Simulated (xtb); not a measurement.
FNa (SMILES [F][Na]), singlet, at a GFN2-xTB geometry (such geometries of metal compounds can be far from the true shape), atoms displaced at random by about 0.06 Å a coordinate; GFN2-xTB in xtb.

Starting point, a job that works:

xtb was given this input:
```
$ xtb mol.xyz --gfn 2 --chrg 0 --uhf 0 --opt --json

# file mol.xyz
2

Na     0.09322686     0.00986557    -0.76072289
F     -0.00436217     0.07060363     0.94614135
```

It converges to -5.00309 Eh.

Edit:
```diff
-$ xtb mol.xyz --gfn 2 --chrg 0 --uhf 0 --opt --json
+$ xtb mol.xyz --gfn 2 --chrg 0 --uhf 0 --opt --solvent --json
```

Question: What does the program do after this edit?

Answer: An option is misspelt. The program ignores the option; the run is otherwise unchanged.

Edit:
```diff
-$ xtb mol.xyz --gfn 2 --chrg 0 --uhf 0 --opt --json
+$ xtb mol.xyz --gfn 2 --chrg 0 --uhf 0 --opt --iterations 3 --json
```

Question: What does the program do after this edit?

Answer: --iterations 3 is too few SCF cycles. The run doesn't converge: `-1- scf: Self consistent charge iterator did not converge`.

Edit:
```diff
-$ xtb mol.xyz --gfn 2 --chrg 0 --uhf 0 --opt --json
+$ xtb mol.xyz --gfn 3 --chrg 0 --uhf 0 --opt --json
```

Question: Predict the outcome of the edited job.

Answer: --gfn 3 names no method. The program accepts it and gives the same energy as the correct input, -5.00309 Eh, so here the slip does no harm.
